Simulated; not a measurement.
Reactions of `CCBO`.

Isolated molecules relaxed with PBE0-D4/def2-TZVP; ΔE leaves out vibrations. CCSD(T)/CBS is the MP2 limit (def2-TZVPP, def2-QZVPP) plus CCSD(T) − MP2 in def2-TZVPP, frozen cores. This one scheme is used for every species. For Se outer-core shells are correlated without core-valence functions, which leaves a few kJ/mol of doubt a bond. Scalar relativity is left out up to krypton. Each species was taken in one conformer, which may not be the lowest.

```csv
reaction,CCSD(T)/CBS(def2) (eV)
`CCBO` + `OB[SiH3]` → `CCBB[SiH3]` + hydrogen peroxide,6.41
`CCBO` + `[CH3][AlH][C](=N)[SeH]` → `CCB[SeH]` + `[CH3][AlH][C](=N)O`,0.43
`CCBO` + `FC(F)N[SiH3]` → `CCBN[SiH3]` + `OC(F)F`,0.00
`CCBO` + `[SiH2]1SS1` → `OB[SiH]1SS1` + ethane,?
```

Question: Fill in the missing values. (Best estimate.)

Answer: the program gave: `CCBO` + `[SiH2]1SS1` → `OB[SiH]1SS1` + ethane: +0.05 eV.

Largest T1 diagnostic: 0.015, for `OB[SiH]1SS1`.

Wall times of runs on species here: CCSD(T)/def2-QZVPP single point (3 runs), 10 s to 5.6 min each. They ran on 2 threads of Arm Neoverse V2 (where recorded). Some shared hosts; development build.
